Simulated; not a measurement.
Reactions of C$_{2}$H$_{8}$OSi$_{2}$, SMILES `C=C[SiH2]O[SiH3]`.

Calculated with an electronic-structure code (gas phase, PBE0-D4/def2-TZVP geometries, no zero-point term in ΔE). CCSD(T)/CBS adds triple-zeta CCSD(T) − MP2 to the extrapolated MP2 energy (def2 sets, frozen cores). This one scheme is used for every species. Functionals use def2-TZVPP. Each species was taken in one conformer, which may not be the lowest.

| reaction | CCSD(T)/CBS(def2) (eV) |
| --- | --- |
| `C=C[SiH2]O[SiH3]` + `[AlH2][SH]` → `C=C[SiH2][S][AlH2]` + silanol | 0.45 |
| `C=C[SiH2]O[SiH3]` + `OB(O)O` → `OB(O)O[SiH3]` + `C=C[SiH2]O` | ? |
| `C=C[SiH2]O[SiH3]` → `O[Si@H]1C[C@@H]1[SiH3]` | 1.37 |
| `C=C[SiH2]O[SiH3]` + `O[SiH2][SiH](O)Cl` → `C=C[Si@H](O)[Si@@H](O)Cl` + disiloxane | 0.00 |
| `C=C[SiH2]O[SiH3]` → ethylene + `[SiH]O[SiH3]` | 2.08 |

Q: Fill in the missing values. (Best estimate.)

A: Computed: `C=C[SiH2]O[SiH3]` + `OB(O)O` → `OB(O)O[SiH3]` + `C=C[SiH2]O`: +0.18 eV.

Largest T1 diagnostic: 0.014, for `[SiH]O[SiH3]`.

Wall times of runs on species here: PBE0-D4/def2-TZVP vibrational analysis (8 runs), 12 s to 4 min each. They ran on 2 to 4 threads of various AMD EPYC and Arm Neoverse processors (where recorded). Some shared hosts; development build.
